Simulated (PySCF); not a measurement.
Species: C2HClN2Se.
SMILES: `Clc1cn[se]n1`

Method used: EOM-IP-CCSD/aug-cc-pVDZ in PySCF, restricted Hartree–Fock reference, frozen core, non-relativistic, gas phase, PBE0-D3(BJ)/def2-SVP geometry.

Hartree–Fock orbital energies give these Koopmans values (eV): HOMO 9.71, HOMO-1 11.86, HOMO-2 12.53, HOMO-3 12.96, HOMO-4 13.37, HOMO-5 13.85, HOMO-6 15.47, HOMO-7 16.62.

**Question.** What vertical ionisation energies does EOM-IP-CCSD give?

**Answer.** 
| leading hole (HF orbital) | Koopmans (eV) | EOM-IP-CCSD (eV) | change (eV) | one-hole share |
| --- | --- | --- | --- | --- |
| HOMO | 9.71 | 9.48 | -0.23 | 0.96 |
| HOMO-2 | 12.53 | 10.80 | -1.73 | 0.94 |
| HOMO-1 | 11.86 | 11.29 | -0.57 | 0.94 |
| HOMO-3 | 12.96 | 11.49 | -1.47 | 0.94 |
| HOMO-4 | 13.37 | 12.16 | -1.21 | 0.95 |
| HOMO-5 | 13.85 | 12.79 | -1.06 | 0.93 |
| HOMO-6 | 15.47 | 13.80 | -1.67 | 0.94 |
| HOMO-7 | 16.62 | 14.97 | -1.65 | 0.88 |

**Question.** Does the order of the lines follow the orbital energies?

**Answer.** No: the HOMO-2 hole (10.80 eV) falls below the HOMO-1 hole (11.29 eV). The corrections run from -1.73 to -0.23 eV, with a mean of -1.20 eV over the 8 lines; no line lies above its Koopmans value. Koopmans values leave out both the relaxation of the orbitals and the change in correlation energy.

**Question.** At what kinetic energies would He I light (21.22 eV) eject these electrons?

**Answer.** 11.74 eV (HOMO), 10.42 eV (HOMO-2), 9.93 eV (HOMO-1), 9.73 eV (HOMO-3), 9.06 eV (HOMO-4), 8.43 eV (HOMO-5), 7.42 eV (HOMO-6), 6.25 eV (HOMO-7).

One root was sought for each valence orbital with −ε under 21 eV, eight at most, so deeper holes and satellites are missing; no vibrational structure.

Timing: the PySCF run behind this (7 atoms in its input) took 11 min of wall time on one thread (processor not recorded).
